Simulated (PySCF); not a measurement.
Several orderings of computed values.

All species are isolated and taken at one optimised geometry, non-relativistic unless stated; the electronic structure was computed with PySCF and density fitting.

The conformers computed, where there is a choice (atom-mapped SMILES and torsion angles):
- `[N:1]#[C:2][CH2:3]/[C:4]([Cl:5])=[CH:6]/[Cl:7]`: C2–C3–C4–Cl5 -73°
- `[CH3:1]/[N:2]=[CH:3]\[CH2:4][O:5][C:6]([CH3:7])=[S:8]`: N2–C3–C4–O5 -62°, C3–C4–O5–C6 163°, C4–O5–C6–C7 180°
- `[CH2:1]=[CH:2]/[CH:3]=[CH:4]\[CH:5]=[CH:6]\[CH2:7][OH:8]`: C1–C2–C3–C4 179°, C3–C4–C5–C6 179°, C5–C6–C7–O8 -9°, H–O8–C7–C6 -56°
- `[CH3:1][O:2][C:3]1=[CH:4][CH2:5][CH2:6][CH:7]=[CH:8]1`: C1–O2–C3–C4 0°
- `[CH3:1][C:2](=[O:3])/[C:4]([CH3:5])=[CH:6]/[Cl:7]`: C1–C2–C4–C5 -178°
- `[CH2:1]=[C:2](/[CH:3]=[CH:4]\[CH3:5])[C:6]([CH3:7])=[O:8]`: C1–C2–C3–C4 137°, C1–C2–C6–C7 140°
- `[CH3:1][CH2:2]/[CH:3]=[CH:4]\[C:5](=[O:6])[Cl:7]`: C1–C2–C3–C4 179°, C3–C4–C5–O6 1°
- `[CH:1]#[C:2][CH2:3][C:4](=[O:5])[CH:6]([CH3:7])[CH3:8]`: C2–C3–C4–O5 -119°, C3–C4–C6–C7 101°
- `[F:1][C:2]([F:3])=[C:4]([F:5])[C:6]([F:7])([F:8])[F:9]`: C2–C4–C6–F7 -119°
- `[CH3:1][c:2]1[cH:3][p:4][c:5]([CH:6]=[O:7])[s:8]1`: P4–C5–C6–O7 180°

The conformers of `C[C@@H]1CC[C@H](CCl)O1` aren't listed.

(1) Rank by lowest singlet excitation, lowest first (TDDFT PBE0/def2-SVPD at GFN2-xTB geometries).
A. `C/N=C\COC(C)=S`
B. `N#CC/C(Cl)=C/Cl`
C. `FC1(F)C(F)(F)C1(F)F`
D. `C=C/C=C\C=C\CO`

(2) Rank by HOMO energy, lowest first (PBE0/def2-SVPD at GFN2-xTB geometries).
A. `FC1(F)C(F)(F)C1(F)F`
B. `C=C(/C=C\C)C(C)=O`
C. `C(C)/C=C\C(=O)Cl`
D. `C(/C(=O)C)(C)=C\Cl`
E. `COC1=CCCC=C1`
F. `C/N=C\COC(C)=S`
G. `C[C@@H]1CC[C@H](CCl)O1`

(3) Give the two extremes of that set in hartree.

(4) Rank by lowest triplet excitation (Tamm–Dancoff), highest first (TDA PBE0/def2-SVPD at GFN2-xTB geometries).
A. `FC1(F)C(F)(F)C1(F)F`
B. `C(/C=C\CC)(Cl)=O`
C. `C[C@@H]1CC[C@H](CCl)O1`
D. `CC(=O)/C(C)=C/Cl`
E. `C#CCC(=O)C(C)C`
F. `C=C/C=C\C=C\CO`
G. `N#CC/C(Cl)=C/Cl`

(5) Give the two extremes of that set in kJ/mol.

(6) Rank by HOMO–LUMO gap, highest first (PBE0/def2-SVPD at GFN2-xTB geometries).
A. `Fc1cpccp1`
B. `C=C/C=C\C=C\CO`
C. `CC(=O)/C(C)=C/Cl`
D. `COC1=CCCC=C1`
E. `C#CCC(=O)C(C)C`

(7) Rank by smallest rotational constant, lowest first (GFN2-xTB).
A. `C#CCC(=O)C(C)C`
B. `C=C/C=C\C=C\CO`
C. `Fc1cpccp1`
D. `p1c(sc(C)c1)C=O`
E. `FC(C(=C(F)F)F)(F)F`
F. `COC1=CCCC=C1`
G. `C(=C/C)/C(=C)C(C)=O`

(8) Rank by dipole moment, highest first (PBE0/def2-SVPD at GFN2-xTB geometries).
A. `N#CC/C(Cl)=C/Cl`
B. `C1(C(C1(F)F)(F)F)(F)F`
C. `CC(=O)/C(C)=C/Cl`
D. `C(=C/C=C/CO)/C=C`
E. `C#CCC(=O)C(C)C`
F. `Fc1cpccp1`
G. `COC1=CCCC=C1`

Answers

(1) A (3.41 eV), D (4.71 eV), B (5.99 eV), C (7.04 eV).

(2) A (-9.81 eV), C (-8.34 eV), D (-7.67 eV), G (-7.47 eV), B (-7.11 eV), F (-6.67 eV), E (-5.90 eV).

(3) `FC1(F)C(F)(F)C1(F)F`: -0.361 Eh; `COC1=CCCC=C1`: -0.217 Eh.

(4) C (6.50 eV), A (6.35 eV), G (3.91 eV), E (3.78 eV), B (3.45 eV), D (3.29 eV), F (2.52 eV).

(5) `C=C/C=C\C=C\CO`: 243 kJ/mol; `C[C@@H]1CC[C@H](CCl)O1`: 627 kJ/mol.

(6) E (6.49 eV), C (5.76 eV), D (5.42 eV), B (4.84 eV), A (4.62 eV).

(7) B (0.685 GHz), D (0.831 GHz), E (0.979 GHz), C (1.094 GHz), F (1.169 GHz), A (1.257 GHz), G (1.360 GHz).

(8) A (3.83 D), E (2.59 D), C (2.28 D), F (1.69 D), D (1.45 D), G (1.05 D), B (0.00 D).

Run times: 13 timed runs behind this (inputs of 9 to 19 atoms) took 20 s to 2.6 min of wall time each (median 63 s), on one thread of various Arm Neoverse and Intel Xeon processors (where recorded). Some hosts were shared, so the times are rough.
